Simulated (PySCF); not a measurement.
**Where the electron goes**

C6H9FO2.
Atom-mapped SMILES: `[CH3:1][O:2][C@@H:3]1[CH:4]=[CH:5][O:6][CH2:7][C@@H:8]1[F:9]` (hydrogens: H10, H11, H12 on C1; H13 on C3; H14 on C4; H15 on C5; H16, H17 on C7; H18 on C8)

Method: TDDFT wB97X-D/def2-SVPD, vertical, gas phase, core orbitals frozen in the response in PySCF. The structure is a single PBE0-D3(BJ)/def2-SVP conformer in the gas phase; no vibrational or solvent corrections.

Frontier orbitals with the atoms that hold most of them (Löwdin shares over 4%, at most four atoms; ? is withheld):

```csv
orbital,ε (eV),atoms
HOMO-3,-11.27,"O6 20%, O2 16%, C7 10%, C1 8%"
HOMO-2,-10.86,"O2 30%, C3 10%, C7 8%, C8 8%"
HOMO-1,-9.50,?
HOMO,?,"C4 34%, O6 24%, C5 21%, O2 4%"
LUMO,2.06,?
LUMO+1,2.30,"C5 16%, C4 14%, O6 9%, H14 7%"
LUMO+2,2.75,"C1 18%, O6 10%, F9 10%, C5 9%"
```

(1) Which atoms hold the LUMO, and with what shares?

(2) Which atoms hold the HOMO-1, and with what shares?

(3) What is the HOMO energy, and the HOMO–LUMO gap?

Results:

(1) C5 (bonded to C, O and H) 30%; C4 (bonded to 2 C and H) 22%; O6 (bonded to 2 C) 10%; C3 (bonded to 2 C, O and H) 8%. By element: carbon 59% or more, oxygen 10% or more.

(2) O2 (bonded to 2 C) 50%; C1 (bonded to O and 3 H) 10%; C8 (bonded to 2 C, F and H) 9%; C3 (bonded to 2 C, O and H) 8%. By element: oxygen 50% or more, carbon 27% or more.

(3) ε(HOMO) = -8.76 eV; the gap is 10.82 eV (0.3978 hartree).

Question: The HOMO–LUMO gap is 10.82 eV. Where does the response calculation put the lowest singlet, and from which orbitals?

Answer: S1 is at 6.67 eV (f = 0.230), 4.16 eV below the gap, made of HOMO→LUMO (81%), HOMO→LUMO+1 (14%). 

Question: Give energy, strength and leading configuration of S1 and S3, and follow the Löwdin shares of the leading atoms from the occupied to the empty orbital.

Answer: 
- S1 (6.67 eV, f 0.230), HOMO→LUMO (81%): C4 34% → 22%, O6 24% → 10%, C5 21% → 30%
- S3 (7.09 eV, f 0.0024), HOMO-1→LUMO (95%): O2 50% → at most 8%, C1 10% → at most 8%, C5 at most 9% → 30%, C4 at most 9% → 22%

Löwdin shares depend on the basis, the more so with diffuse functions.

The TDDFT wB97X-D/def2-SVPD run behind this (18 atoms in its input) needed 15 min (wall time) on one thread of Intel Xeon at 2.5 GHz, with a peak memory of 1.2 GiB. The host was shared with other jobs.
